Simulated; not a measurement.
Trial structure: Cl2H6Si3 (intended: SMILES [SiH3][Si@H](Cl)[SiH2]Cl), every atom displaced at random, sigma 0.20 A.

```xyz
11

Si     1.6389    -0.3557     0.2321
Si     0.3721     0.8017    -0.4222
Cl    -0.4092     2.7793     0.5797
Si    -1.6625    -0.4034     0.2353
Cl    -3.4349     0.0703    -0.4936
H      2.0759    -1.3876    -0.6865
H      1.7471    -0.5429     1.4414
H      3.2330     0.5174    -0.2517
H     -0.1954     0.9584    -1.7950
H     -1.4341    -1.8159    -0.3106
H     -1.9309    -0.6216     1.4711
```
Charge 0, spin multiplicity 1.

Does this structure survive relaxation with PBE0/def2-TZVP, restricted as run, and what comes out?

After 15 energy evaluations the energy has fallen by 145.3 kcal/mol and the intended bonds are there. Against the start: Newly counted as bonds: Si1–H8 (1.88 → 1.49 Å). The end point (C1): minimum.

Final geometry:
Distances (Å): Si1–Si2 2.345, Si1–H6 1.488, Si1–H7 1.486, Si1–H8 1.486, Si2–Cl3 2.070, Si2–Si4 2.345, Si2–H9 1.488, Si4–Cl5 2.059, Si4–H10 1.486, Si4–H11 1.484; angles (°): Si2–Si1–H6 109.1, Si2–Si1–H7 109.7, Si2–Si1–H8 109.9, H6–Si1–H7 109.2, H6–Si1–H8 109.4, H7–Si1–H8 109.5, Si1–Si2–Cl3 108.8, Si1–Si2–Si4 112.2, Si1–Si2–H9 110.4, Cl3–Si2–Si4 108.4, Cl3–Si2–H9 107.6, Si4–Si2–H9 109.2, Si2–Si4–Cl5 110.1, Si2–Si4–H10 110.1, Si2–Si4–H11 110.8, Cl5–Si4–H10 108.1, Cl5–Si4–H11 108.2, H10–Si4–H11 109.3.

Bonds are judged by distance (1.2 times the sum of covalent radii, 1.32 for bridging hydrogen, 1.5 where pieces are held stiffly; atoms across a flat four-ring of two O, N, S or halogen bridges, and doubly bridged s-block atoms, are not joined).
